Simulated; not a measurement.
```yaml
crystal:
  periodic: [false, false, false]
  atoms:
    - {symbol: C, position_ang: [-0.003280, -0.002962, 0.227004]}
    - {symbol: C, position_ang: [0.005453, -0.005880, 1.674338]}
    - {symbol: Cu, position_ang: [-0.009726, 0.009545, -2.807320]}
    - {symbol: N, position_ang: [-0.008997, 0.000100, -0.928269]}
    - {symbol: H, position_ang: [0.269404, 0.993294, 2.050241]}
    - {symbol: H, position_ang: [0.743010, -0.732941, 2.044068]}
    - {symbol: H, position_ang: [-0.988778, -0.280012, 2.055953]}
    - {symbol: H, position_ang: [-0.007087, 0.018845, -4.316006]}
basis:
  gaussian: {orbitals: def2-TZVP, fitting: {mean_field: def2-universal-jkfit}, final_grid: {core_spheres: 8, valence_spheres: 7, degree: 23}}
total_charge: -1
magnetization: {spin_polarized: true, initial_magnetization: 1}
hamiltonian: {xc: {name: HF}}
correlation: {active_space: {window: {electrons: 6, orbitals: 2}}}
scf: {lower_state_search: off}
output: {forces: true}
```

```sh
$ dft run in.yaml --threads 2 --pin off --events-out ev --progress --plain --max-ram 4352MiB
```

Problem. Predict how the program answers.

Solution. The input was rejected before any iteration.
```
Error: invalid value for `correlation.active_space`: it starts from restricted Hartree–Fock orbitals; set hamiltonian.xc: hf without magnetization.spin_polarized
```

The run behind this (8 atoms in its input) lasted 0.05 s of wall time on 2 threads of Arm Neoverse N1. The host was shared, and the program was a development build.
